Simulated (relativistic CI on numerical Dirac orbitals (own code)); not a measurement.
**Forbidden transitions in No59+**

These numbers are calculated, not measured: Dirac-Coulomb-Breit CI, orbitals from a KLI potential per configuration, QED by a radiative potential, unscaled Slater integrals (own radial code, finite nucleus).

Configurations in the expansion (outside the closed core [Ar] 3d10): 4s²4p⁶4d⁷, 4s²4p⁶4d⁶4f, 4s²4p⁵4d⁸, 4s²4p⁵4d⁷4f, 4s4p⁶4d⁸, 4s4p⁶4d⁷4f, 4s²4p⁶4d⁶5s, 4s²4p⁶4d⁵4f5s, 4s²4p⁶4d⁶5p, 4s²4p⁵4d⁷5s, 4s²4p⁶4d⁶5f, 4s²4p⁶4d⁵5s5p, 4p⁶4d⁸4f, 4s²4p⁶4d⁶6s, 4s4p⁶4d⁷5s, 4p⁶4d⁹, 4p⁵4d¹⁰, 4p⁵4d⁹4f, 4s²4p⁶4d⁵5s², 4s²4p⁶4d⁴4f5s², 4s²4p⁵4d⁵4f5s², 4s4p⁶4d⁵4f5s², 4p⁶4d⁸5s, 4p⁵4d⁹5s, 4p⁵4d⁸4f5s, 4p⁶4d⁷5s², 4p⁶4d⁶4f5s², 4p⁵4d⁸5s², 4p⁵4d⁷4f5s². Double excitations out of closed p, d and f shells are left out; levels of such configurations are missing from the list, as are those of other unlisted configurations, and high levels can miss mixing partners.

```csv
λ vac (nm),Lower,Upper,Type,A (s⁻¹),gf,Branching (%)
10.879,4s²4p⁶4d⁷ ⁴P5/2 [7],4s²4p⁶4d⁷ ²D5/2 [18],M1,3.57e+06,3.80e-05,29.9
11.370,4s²4p⁶4d⁷ ²D5/2 [3],4s²4p⁶4d⁷ ²D3/2 [12],M1,2.55e+06,1.98e-05,73.9
11.748,4s²4p⁶4d⁷ ⁴F7/2 [4],4s²4p⁶4d⁷ ²G7/2 [17],M1,2.91e+06,4.82e-05,28.6
11.774,4s²4p⁶4d⁷ ²F5/2 [11],4s²4p⁶4d⁷ ²D5/2 [18],M1,3.61e+06,4.50e-05,30.2
12.032,4s²4p⁶4d⁷ ⁴F5/2 [13],4s²4p⁶4d⁷ ²D3/2 [19],M1,1.52e+07,1.32e-04,61.3
12.034,4s²4p⁶4d⁷ ⁴F9/2 [1],4s²4p⁶4d⁷ ²H11/2 [9],M1,5.06e+05,1.32e-05,98.3
12.225,4s²4p⁶4d⁷ ⁴F9/2 [5],4s²4p⁶4d⁷ ²G7/2 [17],M1,3.99e+06,7.15e-05,39.2
12.357,4s²4p⁶4d⁷ ⁴P3/2 [14],4s²4p⁶4d⁷ ²D3/2 [19],M1,7.78e+06,7.12e-05,31.4
12.415,4s²4p⁶4d⁷ ⁴F9/2 [5],4s²4p⁶4d⁷ ²H9/2 [15],M1,5.67e+06,1.31e-04,56.0
12.631,4s²4p⁶4d⁷ ⁴F7/2 [4],4s²4p⁶4d⁷ ⁴F5/2 [13],M1,1.56e+07,2.24e-04,81.7
12.706,4s²4p⁶4d⁷ ⁴F9/2 [1],4s²4p⁶4d⁷ ⁴F9/2 [5],M1,5.94e+06,1.44e-04,99.8
12.710,4s²4p⁶4d⁶4f ²L°17/2 [69],4s²4p⁶4d⁶4f ²M°17/2 [215],M1,3.24e+06,1.41e-04,67.2
12.926,4s²4p⁶4d⁷ ²P1/2 [8],4s²4p⁶4d⁷ ⁴P1/2 [16],M1,9.22e+06,4.62e-05,75.2
12.928,4s²4p⁶4d⁷ ²D5/2 [3],4s²4p⁶4d⁷ ²F5/2 [11],M1,2.17e+06,3.27e-05,84.7
13.081,4s²4p⁶4d⁶4f ²L°17/2 [69],4s²4p⁶4d⁶4f ²K°15/2 [210],M1,3.37e+06,1.38e-04,40.7
13.132,4s²4p⁶4d⁷ ²H11/2 [9],4s²4p⁶4d⁷ ²H9/2 [15],M1,3.53e+06,9.13e-05,34.9
13.163,4s²4p⁶4d⁷ ⁴P3/2 [6],4s²4p⁶4d⁷ ⁴P3/2 [14],M1,8.05e+06,8.37e-05,49.8
13.211,4s²4p⁶4d⁷ ²P3/2 [2],4s²4p⁶4d⁷ ²P1/2 [8],M1,7.16e+06,3.75e-05,99.7
13.267,4s²4p⁶4d⁷ ⁴F9/2 [1],4s²4p⁶4d⁷ ⁴F7/2 [4],M1,9.80e+06,2.07e-04,90.3
13.325,4s²4p⁶4d⁷ ²P3/2 [2],4s²4p⁶4d⁷ ⁴P5/2 [7],M1,2.91e+06,4.64e-05,49.6
13.352,4s²4p⁶4d⁷ ⁴P5/2 [7],4s²4p⁶4d⁷ ⁴P3/2 [14],M1,7.61e+06,8.14e-05,47.0
13.453,4s²4p⁶4d⁷ ²D3/2 [12],4s²4p⁶4d⁷ ²D5/2 [18],M1,2.66e+06,4.33e-05,22.2
13.505,4s²4p⁶4d⁶4f ⁴I°15/2 [35],4s²4p⁶4d⁶4f ²K°15/2 [113],M1,1.83e+06,8.02e-05,47.3
13.519,4s²4p⁶4d⁷ ²P3/2 [2],4s²4p⁶4d⁷ ⁴P3/2 [6],M1,4.82e+06,5.28e-05,47.6
13.553,4s²4p⁶4d⁷ ⁴P3/2 [6],4s²4p⁶4d⁷ ⁴F5/2 [13],M1,2.07e+06,3.43e-05,10.8
13.641,4s²4p⁶4d⁷ ²F7/2 [10],4s²4p⁶4d⁷ ²G7/2 [17],M1,1.59e+06,3.54e-05,15.6
13.794,4s²4p⁶4d⁶4f ⁴I°15/2 [35],4s²4p⁶4d⁶4f ⁶H°15/2 [105],M1,5.39e+06,2.46e-04,94.3
14.211,4s²4p⁶4d⁷ ²D5/2 [3],4s²4p⁶4d⁷ ⁴P5/2 [7],M1,2.93e+06,5.32e-05,49.9
14.432,4s²4p⁶4d⁷ ²D5/2 [3],4s²4p⁶4d⁷ ⁴P3/2 [6],M1,5.29e+06,6.61e-05,52.3
15.648,4s²4p⁶4d⁷ ²D5/2 [3],4s²4p⁶4d⁷ ⁴F7/2 [4],M1,1.05e+06,3.08e-05,9.7
```

Terms are leading LS components. Brackets give the number of a level in order of energy, since labels repeat. The list gives strong lines, with weight on those to low levels, among the lowest 400 of 10512 levels, so that lines to higher ones, which can be the strongest, are missing. Levels whose partners in the same complex of configurations lie outside the list can be far off, and so can their lines. Rates are taken at the computed energies, electric ones in the length gauge.

At this charge energies of transitions that change n are usually good to better than 1 %, and those within a shell (Δn = 0) to a few per cent.

LS names give the leading component of a level, which can be under half, so a name can repeat, a term be missing and a line seem to break the LS rules.

Run time: the calculation behind this needed 18 s of wall time on one thread of Intel Xeon Platinum 8488C (Sapphire Rapids). The host was shared with other jobs, which can slow a run.
